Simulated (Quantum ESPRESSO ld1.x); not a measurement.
The numbers below are computed, except where a source is named.
Question: The mean radii <r> (bohr) of the occupied orbitals of an atom or ion are listed with their occupations. Code: ld1.x of Quantum ESPRESSO 7.5. Model: scalar-relativistic Kohn-Sham, revPBE, spin-unpolarised, spherical densities, point nucleus.

| orbital | occ. | <r> |
|---|---|---|
| 1s | 2 | 0.01408 |
| 2s | 2 | 0.05918 |
| 2p | 6 | 0.05487 |
| 3s | 2 | 0.1527 |
| 3p | 6 | 0.1565 |
| 3d | 10 | 0.1422 |
| 4s | 2 | 0.3316 |
| 4p | 6 | 0.3565 |
| 4d | 10 | 0.3707 |
| 4f | 14 | 0.3702 |
| 5s | 2 | 0.6975 |
| 5p | 6 | 0.7857 |
| 5d | 10 | 0.9320 |
| 6s | 2 | 1.543 |
| 6p | 6 | 1.868 |
| 5f | 1 | 1.578 |

Name the element and its charge.

Answer: Z = 90, thorium, charge +3: Th3+ in [Rn] 5f1. The 1s radius gives Z: for a bare nucleus <r> = (2 gamma + 1)/(2Z) with gamma = sqrt(1 - (Z/c)^2), 0.01393 bohr for Z = 90, and screening makes it slightly larger (0.01408 here). The occupations add up to 87, and the charge is Z minus that.

Cost: the calculation behind this took 1.9 s of wall time on one thread (processor not recorded).
